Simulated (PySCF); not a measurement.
F₄Ga₂H₂, neutral, multiplicity 1.

```xyz
8

Ga    -0.4224     1.4242     0.0000
Ga     0.4224    -1.4242     0.0000
H      1.8942    -1.8621     0.0000
F      1.0245     2.4051     0.0000
F      0.0000     0.0000     1.2339
H     -1.8942     1.8621     0.0000
F      0.0000     0.0000    -1.2339
F     -1.0245    -2.4051     0.0000
```

Geometry optimised at TPSSh-D3(BJ)/def2-SVP. The isomer is the one that the SMILES or the coordinates give; other isomers of the formula were not compared.

The numbers are results of B3LYP/pcSseg-1 (PySCF), not measurements. Non-relativistic, no solvent.

Task: Give the absolute GIAO shielding of each atom: isotropic value and principal components (ppm). (Estimate from the structure and the level; the computed values follow.)

Result: 
| atom | σ(iso) | σ11 | σ22 | σ33 | span |
|---|---|---|---|---|---|
| Ga1 | 1623.6 | 1414.1 | 1515.0 | 1941.9 | 527.8 |
| Ga2 | 1623.6 | 1414.1 | 1515.0 | 1941.9 | 527.8 |
| H3 | 26.3 | 19.5 | 20.4 | 38.8 | 19.3 |
| F4 | 334.3 | 246.8 | 330.4 | 425.8 | 179.0 |
| F5 | 324.3 | 237.0 | 365.3 | 370.6 | 133.6 |
| H6 | 26.3 | 19.5 | 20.4 | 38.8 | 19.3 |
| F7 | 324.3 | 237.0 | 365.3 | 370.6 | 133.6 |
| F8 | 334.3 | 246.8 | 330.4 | 425.8 | 179.0 |
